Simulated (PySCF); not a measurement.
A mixed set of molecules.

All values: PBE0/def2-SVPD (PySCF) at GFN2-xTB geometries, gas phase, one conformer each. Core orbitals are frozen in the response; Δα² is half the sum of the squared differences of the principal polarisabilities.

(1) Rank by dipole moment, lowest first.
A. 1,1-difluoro-cyclopropabenzene (`FC1(F)c2ccccc21`)
B. `[CH2:1]=[C:2]([CH:3]=[O:4])[O:5][C:6]([F:7])([F:8])[F:9]` with C1–C2–C3–O4 0°, C1–C2–O5–C6 0°
C. `[CH3:1][Si@:2]([NH2:3])([SiH3:4])[O:5][SiH3:6]` with C1–Si2–N3–H 163° and -59°, C1–Si2–O5–Si6 -72°
D. `O=C1C[C@H](C(F)(F)F)O1`
E. `C(c1coc(c1)F)#N`
F. `[CH:1]#[C:2][C:3](=[O:4])[O:5][CH:6]1[CH2:7][CH2:8][CH2:9]1` with C2–C3–O5–C6 180°, C3–O5–C6–C7 126°, O5–C6–C7–C8 129°, C6–C7–C8–C9 -12°, C7–C8–C9–C6 12°, O5–C6–C9–C8 -129°

(2) Rank by polarisability anisotropy Δα, lowest first.
A. `[CH3:1][Si@:2]([NH2:3])([SiH3:4])[O:5][SiH3:6]` with C1–Si2–N3–H 163° and -59°, C1–Si2–O5–Si6 -72°
B. `[CH2:1]=[C:2]([CH:3]=[O:4])[O:5][C:6]([F:7])([F:8])[F:9]` with C1–C2–C3–O4 0°, C1–C2–O5–C6 0°
C. `O=C1C[C@H](C(F)(F)F)O1`
D. `N#Cc1coc(F)c1`

(3) Rank by HOMO–LUMO gap, lowest first.
A. `C[Si@](N)([SiH3])O[SiH3]`
B. `FC1(F)C2=CC=CC=C21`
C. `O=C1C[C@H](C(F)(F)F)O1`
D. `C=C(C=O)OC(F)(F)F`
E. `C#CC(=O)OC1CCC1`
F. `N#Cc1coc(F)c1`

Answers

(1) B (0.70 D), C (1.28 D), F (2.28 D), E (2.68 D), D (3.41 D), A (3.64 D).

(2) A (2.50 Å³), C (2.79 Å³), B (3.73 Å³), D (6.47 Å³).

(3) D (5.83 eV), F (6.22 eV), B (6.74 eV), E (6.95 eV), A (7.17 eV), C (8.37 eV).

All values together:

```json
{"SMILES": "N#Cc1coc(F)c1", "formula": "C5H2FNO", "μ (D)": "2.68", "HOMO (eV)": "-7.58", "LUMO (eV)": "-1.36", "α (Å³)": "9.28", "Δα (Å³)": "6.47", "electrons": "56", "α per electron (Å³)": "0.166"}
{"SMILES": "C=C(C=O)OC(F)(F)F", "formula": "C4H3F3O2", "μ (D)": "0.70", "HOMO (eV)": "-8.40", "LUMO (eV)": "-2.57", "α (Å³)": "8.55", "Δα (Å³)": "3.73", "electrons": "70", "α per electron (Å³)": "0.122"}
{"SMILES": "FC1(F)c2ccccc21", "formula": "C7H4F2", "μ (D)": "3.64", "HOMO (eV)": "-8.14", "LUMO (eV)": "-1.40", "α (Å³)": "11.29", "Δα (Å³)": "6.28", "electrons": "64", "α per electron (Å³)": "0.176"}
{"SMILES": "C#CC(=O)OC1CCC1", "formula": "C7H8O2", "μ (D)": "2.28", "HOMO (eV)": "-8.31", "LUMO (eV)": "-1.36", "α (Å³)": "12.84", "Δα (Å³)": "6.53", "electrons": "66", "α per electron (Å³)": "0.195"}
{"SMILES": "C[Si@](N)([SiH3])O[SiH3]", "formula": "CH11NOSi3", "μ (D)": "1.28", "HOMO (eV)": "-7.14", "LUMO (eV)": "0.03", "α (Å³)": "15.65", "Δα (Å³)": "2.50", "electrons": "74", "α per electron (Å³)": "0.212"}
{"SMILES": "O=C1C[C@H](C(F)(F)F)O1", "formula": "C4H3F3O2", "μ (D)": "3.41", "HOMO (eV)": "-8.90", "LUMO (eV)": "-0.54", "α (Å³)": "7.96", "Δα (Å³)": "2.79", "electrons": "70", "α per electron (Å³)": "0.114"}
```

Conformers: `[CH2:1]=[C:2]([CH:3]=[O:4])[O:5][C:6]([F:7])([F:8])[F:9]` with C1–C2–C3–O4 0°, C1–C2–O5–C6 0°; `[CH:1]#[C:2][C:3](=[O:4])[O:5][CH:6]1[CH2:7][CH2:8][CH2:9]1` with C2–C3–O5–C6 180°, C3–O5–C6–C7 126°, O5–C6–C7–C8 129°, C6–C7–C8–C9 -12°, C7–C8–C9–C6 12°, O5–C6–C9–C8 -129°; `[CH3:1][Si@:2]([NH2:3])([SiH3:4])[O:5][SiH3:6]` with C1–Si2–N3–H 163° and -59°, C1–Si2–O5–Si6 -72°.

Question: How closely does the mean polarisability follow the number of electrons in this set?

Answer: The correlation coefficient is 0.35; α per electron runs from 0.114 to 0.212 Å³.

Timing: 6 timed runs behind this (TDDFT PBE0/def2-SVPD; inputs of 10 to 17 atoms) took 22 to 59 s of wall time each (median 35 s), on one thread of various Arm Neoverse and Intel Xeon processors. The hosts were shared with other jobs, which can slow a run.
